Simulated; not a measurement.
Reactions of C6H18ClHfN3 (`C[N](C)[Hf]([Cl])([N](C)C)[N](C)C`).

Gas-phase electronic energies from the program, PBE0-D4/def2-TZVP geometries. CBS: MP2 limit from def2 TZ/QZ plus the TZ coupled-cluster correction, frozen cores. This one scheme is used for every species. Elements past krypton have def2 core potentials. For Hf, I, Se outer-core shells are correlated without core-valence functions, which leaves a few kJ/mol of doubt a bond. Scalar relativity is left out up to krypton. Each species was taken in one conformer, which may not be the lowest.

(1) Order these by ΔE at CCSD(T)/CBS, lowest first. (Best estimate.)
A. `C[N](C)[Hf]([Cl])([N](C)C)[N](C)C` + H–F → `C[N](C)[Hf]([F])([N](C)C)[N](C)C` + HCl
B. `C[N](C)[Hf]([Cl])([N](C)C)[N](C)C` + H₂Se → `C[N](C)[Hf]([SeH])([N](C)C)[N](C)C` + HCl
C. `C[N](C)[Hf]([Cl])([N](C)C)[N](C)C` + `CCO` → `CC[O][Hf]([Cl])([N](C)C)[N](C)C` + `CNC`
D. `C[N](C)[Hf]([Cl])([N](C)C)[N](C)C` + H₂O → `C[N](C)[Hf]([OH])([Cl])[N](C)C` + `CNC`
E. `C[N](C)[Hf]([Cl])([N](C)C)[N](C)C` + HI → `C[N](C)[Hf]([I])([N](C)C)[N](C)C` + HCl

Largest T1 diagnostic: 0.014, for `C[N](C)[Hf]([F])([N](C)C)[N](C)C`.

Results:

(1) C (-16.6 kcal/mol), D (-12.6 kcal/mol), E (-1.3 kcal/mol), A (+2.0 kcal/mol), B (+14.0 kcal/mol).

Wall-clock times of runs on species here (2 to 30 atoms): PBE0-D4/def2-TZVP vibrational analysis (7 runs), 0.8 to 67 s each on 2 threads; PBE0-D4/def2-TZVP relaxation (13 runs), 0.65 s to 2.3 min each on 2 to 11 threads, plus one NVIDIA H100 GPU for 6 of the runs. The processor was AMD EPYC 7R13 (where recorded). Some hosts and some GPUs were shared, so the times are rough. The program was a development build.
